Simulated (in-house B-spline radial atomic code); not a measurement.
Removal energies of one electron outside the [Ne] 3s2 (3p1/2)2 core along the 15-electron series, with the parts due to correlation (partial-wave tail included) and to Breit and QED terms, both contained in the total; recoil is left out. Computed with an all-electron radial atomic-structure program (B-spline basis): frozen-core Dirac-Hartree-Fock with a screened correlation potential.

Closed in jj coupling only.

For ions that NIST doesn't list, the configuration is carried over from the isoelectronic series.

| ion | Z | removal energy of 3p3/2 (eV) | correlation part of 3p3/2 (eV) | Breit and QED part of 3p3/2 (eV) | removal energy of 3d5/2 (eV) | correlation part of 3d5/2 (eV) | Breit and QED part of 3d5/2 (eV) |
| --- | --- | --- | --- | --- | --- | --- | --- |
| Lr88+ | 103 | 13275.6 | 2.7994 | -19.37 | 12528.7 | 4.4106 | -7.3722 |
| Rf89+ | 104 | 13576.7 | 2.7825 | -20.027 | 12808.2 | 4.3619 | -7.6348 |
| Db90+ | 105 | 13881.4 | 2.7654 | -20.699 | 13090.8 | 4.3138 | -7.9037 |
| Sg91+ | 106 | 14189.9 | 2.7481 | -21.387 | 13376.5 | 4.2663 | -8.1789 |
| Bh92+ | 107 | ? | ? | ? | ? | ? | ? |
| Hs93+ | 108 | 14818.2 | 2.7145 | -22.812 | 13957.5 | 4.1727 | -8.7484 |
| Mt94+ | 109 | 15138.1 | 2.6966 | -23.552 | 14252.7 | 4.1266 | -9.0434 |
| Ds95+ | 110 | 15461.7 | 2.6804 | -24.309 | 14551.1 | 4.0809 | -9.3449 |
| Rg96+ | 111 | 15789.2 | 2.6623 | -25.084 | 14852.6 | 4.0351 | -9.6533 |
| Cn97+ | 112 | 16120.5 | 2.6439 | -25.878 | 15157.2 | 3.9897 | -9.9685 |
| Fl99+ | 114 | ? | ? | ? | ? | ? | ? |
| Mc100+ | 115 | ? | ? | ? | ? | ? | ? |
| Lv101+ | 116 | 17484.5 | 2.5702 | -29.253 | 16407.4 | 3.8087 | -11.302 |
| Ts102+ | 117 | 17835.3 | 2.5518 | -30.15 | 16727.9 | 3.7635 | -11.654 |
| Og103+ | 118 | 18190 | 2.5326 | -31.07 | 17051.5 | 3.718 | -12.014 |

(1) Fill in the row of Bh92+.

(2) Fill in the row of Fl99+.

(3) Fill in the row of Mc100+.

Answers

(1) removal energy of 3p3/2 (eV): 14502.2; correlation part of 3p3/2 (eV): 2.7322; Breit and QED part of 3p3/2 (eV): -22.091; removal energy of 3d5/2 (eV): 13665.5; correlation part of 3d5/2 (eV): 4.2194; Breit and QED part of 3d5/2 (eV): -8.4604.

(2) removal energy of 3p3/2 (eV): 16794.8; correlation part of 3p3/2 (eV): 2.6069; Breit and QED part of 3p3/2 (eV): -27.525; removal energy of 3d5/2 (eV): 15776; correlation part of 3d5/2 (eV): 3.8991; Breit and QED part of 3d5/2 (eV): -10.621.

(3) removal energy of 3p3/2 (eV): 17137.7; correlation part of 3p3/2 (eV): 2.5883; Breit and QED part of 3p3/2 (eV): -28.378; removal energy of 3d5/2 (eV): 16090.1; correlation part of 3d5/2 (eV): 3.8539; Breit and QED part of 3d5/2 (eV): -10.958.

Time and hardware: 14 timed runs behind this took 17 to 55 s of wall time each (median 40 s), on one thread (processor not recorded).
